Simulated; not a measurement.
Input:

```yaml
crystal:
  periodic: [false, false, false]
  atoms:
    - { symbol: B, position_ang: [0.0, 0.0, 0.0] }
    - { symbol: H, position_ang: [0.0, 0.0, 1.44] }
    - { symbol: F, position_ang: [1.1431, 0.0, -0.66] }
    - { symbol: F, position_ang: [-1.1431, 0.0, -0.66] }
    - { symbol: Si, position_ang: [0.0, 0.0, 3.2] }
    - { symbol: H, position_ang: [-0.7436, -1.1581, 3.6874] }
    - { symbol: H, position_ang: [1.3747, -0.0649, 3.6874] }
    - { symbol: H, position_ang: [-0.6311, 1.223, 3.6874] }
magnetization:
  spin_polarized: true
  initial_magnetization: 1
basis:
  gaussian: { orbitals: "6-31G*" }
hamiltonian:
  xc: hf
relax:
  f_tol: 0.15
  max_steps: 25
  restrain:
    - { distance: [1, 4], at: 2.66, k: 30.0 }
    - { distance: [0, 1], at: 1.19, k: 30.0 }
output:
  orbitals: {}
```

Run as:

```bash
$ dft run input.yaml --threads 1 --pin off --max-ram 2048MiB --backend cpu --events-out ev --progress --plain --runs-dir out
```

Hardware: 1 thread of Arm Neoverse V2, on a shared host.

**Question.** Roughly how long does this run take, and how much memory?

**Answer.** 11 s, with a peak of 0.14 GiB, for 11 ionic steps.
